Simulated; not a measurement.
A set of 12 reactions (redistribution), with CCSD(T)/CBS values in kJ/mol:

```tsv
reaction	ΔE
`[CH3][In]([F])[Cl]` + `C[O][Mo]([OH])([F])([F])([F])[F]` → `[CH3][In]([F])[F]` + `C[O][Mo]([OH])([F])([F])([F])[Cl]`	65.2
`C[Si](N)(O)[SiH3]` + `C[AsH]C[SiH3]` → `N[Si](O)([SiH3])[SiH3]` + `CC[AsH]C`	59.5
`O[AsH][GeH3]` + `CO[SiH]([SiH3])Cl` → `O[AsH][SiH3]` + `CO[SiH](Cl)[GeH3]`	3.0
`CO[SiH](F)OC` + `[NH2][W](=[O])([F])=[S]` → `CO[SiH](N)F` + `C[O][W](=[O])([F])=[S]`	15.9
`B[SiH](B)O` + `[CH3][Sb]([CH3])[SiH3]` → `[BH2][Sb]([CH3])[CH3]` + `B[SiH](O)[SiH3]`	7.0
`[CH3][AlH][Cl]` + `O[Si]1(S)C[SiH2]1` → `[CH3][Al]([SH])[Cl]` + `O[SiH]1C[SiH2]1`	-30.5
`CO[SiH](F)[O][GeH3]` + `[SiH3]S[SiH2]Cl` → `CO[SiH](F)S[SiH2]Cl` + `[SiH3][O][GeH3]`	31.7
`[NH2][GaH][SiH2]O` + `[OH][AlH][Cl]` → `O[SiH2][AlH][Cl]` + `[NH2][GaH][OH]`	98.8
`CNBB(O)S` + `CC[SiH3]` → `CNB[SiH3]` + `CCB(O)S`	-14.0
`[F][SnH2][AsH2]` + `I[SiH]1CO1` → `[F][SnH2][I]` + `[AsH2][SiH]1CO1`	3.0
`CNBB(O)S` + `C[CH2][GeH3]` → `CCB(O)S` + `CN[BH][GeH3]`	-32.2
`C[O][Ge][OH]` + `C[N](C)[Sn][Cl]` → `C[N](C)[Ge][OH]` + `C[O][Sn][Cl]`	6.1
```

Program: an electronic-structure code. Geometries: PBE0-D4/def2-TZVP. ΔE: electronic, gas phase. CCSD(T)/CBS is the MP2 limit (def2-TZVPP, def2-QZVPP) plus CCSD(T) − MP2 in def2-TZVPP, frozen cores. This one scheme is used for every species. Functionals use def2-TZVPP. B3LYP here is the variant with VWN-RPA as its local correlation; programs differ in this. Elements past krypton have def2 core potentials. For As, Ga, Ge, I, In, Mo, Sb, Sn, W outer-core shells are correlated without core-valence functions, which leaves a few kJ/mol of doubt a bond. Scalar relativity is left out up to krypton. One conformer a species, not always the lowest. Close contacts that the SMILES don't draw, and that count in the energies: H···Si 1.63 Å in `O[SiH]1C[SiH2]1`.

Q: Give the mean, mean absolute and largest difference (level minus CCSD(T)/CBS, kJ/mol) for: r2SCAN-D4, PBE0-D4, B3LYP-D4, ωB97X-V, ωB97M-V, B2PLYP, PBE, r2SCAN, PBE0, B3LYP, HF/def2-TZVPP, MP2/def2-TZVPP, SCS-MP2/def2-QZVPP, CCSD/CBS(def2). (Best estimate.)

A: the program gave:
| level | mean | mean absolute | largest |
| --- | --- | --- | --- |
| r2SCAN-D4 | 0.3 | 2.8 | 11.1 |
| PBE0-D4 | -0.7 | 3.5 | 10.5 |
| B3LYP-D4 | 0.7 | 2.7 | 7.6 |
| ωB97X-V | 1.3 | 4.0 | 17.0 |
| ωB97M-V | 1.3 | 3.3 | 14.9 |
| B2PLYP | 0.7 | 1.9 | 5.0 |
| PBE | -2.1 | 4.3 | -15.7 |
| r2SCAN | 0.3 | 2.9 | 11.9 |
| PBE0 | -0.6 | 3.9 | 13.6 |
| B3LYP | 0.9 | 3.2 | 13.6 |
| HF/def2-TZVPP | 4.0 | 5.9 | 36.4 |
| MP2/def2-TZVPP | 0.7 | 2.9 | 7.3 |
| SCS-MP2/def2-QZVPP | 1.0 | 2.4 | 5.2 |
| CCSD/CBS(def2) | 0.9 | 1.4 | 8.0 |

The largest T1 diagnostic in the set is 0.025, for `C[O][Mo]([OH])([F])([F])([F])[Cl]` (customary mark 0.02).

CCSD(T)/CBS is a level of theory with its own doubt, and the functionals carry their triple-zeta basis error, so these figures describe this set and don't rank the functionals.

Wall-clock times of runs on species here (5 to 14 atoms): PBE0-D4/def2-TZVPP single point (46 runs), 0.9 to 13 s each on 2 to 4 threads, plus one NVIDIA H100 GPU for 7 of the runs; r2SCAN-D4/def2-TZVPP single point (46 runs), 1.4 to 14 s each on 2 to 4 threads, plus one NVIDIA H100 GPU for 7 of the runs; B97M-V/def2-TZVPP single point (37 runs), 1.9 to 25 s each on 2 to 4 threads, plus one NVIDIA H100 GPU for 4 of the runs; CCSD(T)/def2-QZVPP single point (4 runs), 15 s to 3.2 min each on 2 threads, plus one NVIDIA H100 GPU for 3 of the runs; PBE0-D4/def2-TZVP relaxation (46 runs), 6.5 s to 3.2 min each on 2 to 4 threads, plus one NVIDIA H100 GPU for 8 of the runs; PBE0-D4/def2-TZVP vibrational analysis (35 runs), 18 s to 6.4 min each on 2 to 4 threads, plus one NVIDIA H100 GPU for 3 of the runs. They ran on various AMD EPYC, Arm Neoverse and Intel Xeon processors (where recorded). Some hosts and some GPUs were shared, and the program was a development build.
